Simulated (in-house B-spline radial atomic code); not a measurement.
# LC-wPBE excitations of Ts5+

Method: LC-wPBE. Computed with an all-electron radial atomic-structure program (B-spline basis): linear response of the closed shell [Rn] 5f14 6d10 7s2 with the functional's adiabatic kernel; scalar-relativistic (spin-free one-electron X2C), finite nucleus, no spin-orbit coupling, no double excitations, S, P, D and F terms only; shells from n = 5 respond. Only terms of natural parity with L up to 3 were computed.

The configuration is carried over from the isoelectronic series.

Spin-orbit coupling is strong here, so these LS terms don't match observed levels.

Command:
```bash
python run_td.py task.json out
```
Settings (radii: box in bohr, nucleus in fm):
```
Z                        117
electrons                112
configuration            [Rn] 5f14 6d10 7s2
hamiltonian              x2c
method                   lc_wpbe
box_radius               16.35
rms_radius               6.1289
intervals                69
```

Run time, properties included: 8.1 s on 1 thread of Arm Neoverse N1, with other jobs on the host.

The lowest states, in the order of their Tamm-Dancoff energies; the method's threshold (minus the highest occupied level) is 75.77 eV. Labels give the largest channel, * marks a mixed state, and oscillator strengths are full-response dipole values. Semilocal kernels can invert the small singlet-triplet splittings of Rydberg terms. Energies in eV:

| state | full response | Tamm-Dancoff | oscillator strength |
| --- | --- | --- | --- |
| 7s → 7p 3P | 21.440 | 21.534 | - |
| 7s → 7p 1P | 23.930 | 24.171 | 1.38 |
| 6d → 7p 3P | ? | ? | - |
| 6d → 7p 3F | 30.95 | 31.01 | - |
| 6d → 7p 1F | 31.65 | 31.65 | - |
| 6d → 7p 1P | 32.94 | 33.08 | 1.66 |
| 7s → 6f 3F | 39.00 | 39.05 | - |
| 7s → 8s 3S | 39.18 | 39.18 | - |
| 7s → 8s 1S | 39.82 | 39.85 | - |
| 7s → 6f 1F | 40.16 | 40.18 | - |
| 7s → 7d 3D | 40.49 | 40.49 | - |
| 7s → 7d 1D | 40.86 | 40.87 | - |
| 7s → 8p 3P | 46.66 | 46.68 | - |
| 7s → 8p 1P | 46.93 | 46.93 | 0.057 |
| 6d → 6f 3P | 47.88 | 47.92 | - |
| 6d → 6f 3F | 48.52 | 48.55 | - |
| 6d → 8s 3D | 48.64 | 48.64 | - |
| 6d → 8s 1D | 48.87 | 48.88 | - |
| 6d → 7d 3S | ? | ? | - |
| 6d → 6f 1F | 49.70 | 49.73 | - |
| 6d → 7d 3D | 50.02 | 50.02 | - |
| 6d → 7d 1D | 50.34 | 50.35 | - |

Task: Where does 6d → 7d 3S lie?

Result: At 49.44 eV in full response, 49.46 eV in Tamm-Dancoff.

Task: Where does 6d → 7p 3P lie?

Result: At 30.83 eV in full response, 30.88 eV in Tamm-Dancoff.

Task: How large is the singlet-triplet splitting of 7s → 7p (P terms) in Tamm-Dancoff?

Result: 2.64 eV, from the unrounded values.

Task: What polarisabilities and dispersion coefficient does the method give?

Result: Dipole 5.894 bohr³, quadrupole 10.88 bohr⁵, C6 42.11 hartree·bohr⁶ for two such species.
